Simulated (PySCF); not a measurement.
The aim was a calculation of N2O, triplet, at a GFN2-xTB geometry (a higher spin typed on purpose: for a closed-shell molecule this is an excited state) with LC-WPBE/def2-SVP, TDA in PySCF.

Input for PySCF:
```python
from pyscf import gto, scf, dft, tdscf

mol = gto.Mole()
mol.atom = '''
    N    -1.11073356   -0.21234383    0.02998486
    N    -0.06984713    0.37123368   -0.09875693
    O     1.03300810   -0.13902863    0.06017555
'''
mol.basis = 'def2-svp'
mol.spin = 2
mol.verbose = 4
mol.build()

mf = dft.UKS(mol)
mf.xc = 'lc_wpbe'
mf.max_cycle = 2
mf.kernel()
td = mf.TDA()
td.nstates = 5
td.kernel()
td.analyze()
```

What the program printed (banner, timings and long lists left out):

```
** Excitation energies and oscillator strengths **
Excited State   1:      1.54179 eV    804.16 nm  f=0.0000
      10a ->   13a     -0.12742
      10b ->   11b     -0.19800
      10b ->   12b     -0.96442
Excited State   2:      1.61766 eV    766.44 nm  f=0.0000
      11a ->   13a     -0.72029
      10b ->   13b      0.69011
Excited State   3:      2.33538 eV    530.89 nm  f=0.0000
      12a ->   13a     -0.98705
      10b ->   11b     -0.11860
Excited State   4:      3.58890 eV    345.47 nm  f=0.0000
      10a ->   13a     -0.98352
      10b ->   12b      0.12887
Excited State   5:      4.73527 eV    261.83 nm  f=0.0236
      11a ->   13a      0.47749
       7b ->   11b     -0.17389
       8b ->   11b     -0.40871
       8b ->   12b     -0.11617
       9b ->   11b     -0.52100
      10b ->   13b      0.52615

** Transition electric dipole moments (AU) **
state          X           Y           Z        Dip. S.      Osc.
  1         0.0005     -0.0059     -0.0225      0.0005      0.0000
  2        -0.0073     -0.0018      0.0003      0.0001      0.0000
  3         0.0006     -0.0066     -0.0250      0.0007      0.0000
  4        -0.0000      0.0001      0.0005      0.0000      0.0000
  5         0.4154      0.1719     -0.0354      0.2033      0.0236

** Transition velocity dipole moments (imaginary part, AU) **
state          X           Y           Z        Dip. S.      Osc.
  1         0.0005     -0.0054     -0.0208      0.0005      0.0055
  2         0.0028      0.0004     -0.0000      0.0000      0.0001
  3        -0.0004      0.0045      0.0172      0.0003      0.0025
  4         0.0003     -0.0031     -0.0118      0.0001      0.0007
  5        -0.0228     -0.0178      0.0041      0.0009      0.0033

** Transition magnetic dipole moments (imaginary part, AU) **
state          X           Y           Z
  1        -0.3318     -0.3515      0.0843
  2         0.0001     -0.0019     -0.0070
  3         0.6998     -0.0611      0.0321
  4        -0.4348     -0.4530      0.1085
  5        -0.0066      0.0745      0.2849
```

Question: What went wrong, and how is it mended?

Answer: The response ran on an unconverged SCF. The run doesn't converge: `WARN: Ground state SCF is not converged`. Mend: converge the SCF first.
```diff
 mf.xc = 'lc_wpbe'
-mf.max_cycle = 2
 mf.kernel()
```
The mended run converges to -184.28931 Eh.
